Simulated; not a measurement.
One change: `[F][AlH][CH2][SiH3]` becomes `[F][AlH][CH2][SiH2]S`.

PBE0-D4/def2-TZVP geometries, multiplicity 1. Each molecule was computed in one conformer, which needn't be the lowest.

| property | `[F][AlH][CH2][SiH3]` |
| --- | --- |
| HOMO energy (PBE0/def2-TZVPP) / eV | -8.29 |
| size of the dipole moment (PBE/def2-TZVPP) / D | 1.74 |
| HOMO–LUMO gap (B3LYP/def2-TZVPP) / eV | 6.81 |
| size of the dipole moment (ωB97M-V/def2-TZVPP) / D | 1.77 |
| HOMO energy (B3LYP/def2-TZVPP) / eV | -8.09 |
| HOMO–LUMO gap (PBE0/def2-TZVPP) / eV | 7.25 |

(1) What does the change do to each property? (Estimate.)

Results:

(1) The program gave:
```csv
property,`[F][AlH][CH2][SiH2]S`,shift
HOMO energy (PBE0/def2-TZVPP) / eV,-7.74,0.55
size of the dipole moment (PBE/def2-TZVPP) / D,2.90,1.16
HOMO–LUMO gap (B3LYP/def2-TZVPP) / eV,6.80,-0.01
size of the dipole moment (ωB97M-V/def2-TZVPP) / D,3.01,1.24
HOMO energy (B3LYP/def2-TZVPP) / eV,-7.53,0.56
HOMO–LUMO gap (PBE0/def2-TZVPP) / eV,7.24,-0.01
```

Dipoles are sizes alone; their direction can turn.

B3LYP here is the variant with VWN-RPA as its local correlation; programs differ in this.

Positive LUMOs are unbound, so they and the gaps depend on the basis.

Wall times of runs on species here (10 to 11 atoms): PBE0-D4/def2-TZVPP single point (2 runs), 2.9 to 3.9 s each on 2 to 4 threads; PBE0-D4/def2-TZVP vibrational analysis, 2.7 min on 2 threads. They ran on Arm Neoverse V1 or Intel Xeon Platinum 8488C. The hosts were shared, and the program was a development build.
